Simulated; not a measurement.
Ge3O2. Total charge 0; singlet. Geometry relaxed at B3LYP-D4/def2-SVP.

```tsv
atom	x (Å)	y (Å)	z (Å)
Ge1	-0.944	0.917	-0.868
Ge2	0.728	0.895	1.039
Ge3	0.480	-1.487	0.206
O4	-1.019	-0.342	0.588
O5	0.755	0.017	-0.964
```

The structure comes from a short search, and lower isomers may exist.

(1) Estimate the harmonic wavenumbers at RKS B3LYP-D4/def2-SVP (unscaled). Is this a minimum?

## Answers

(1) 117, 186, 198, 322, 362, 414, 480, 499, 657 cm⁻¹. Yes, no mode is imaginary beyond noise. Zero-point energy 19.3 kJ/mol. It took 51 s on 4 threads of Arm Neoverse V2 on a shared host.
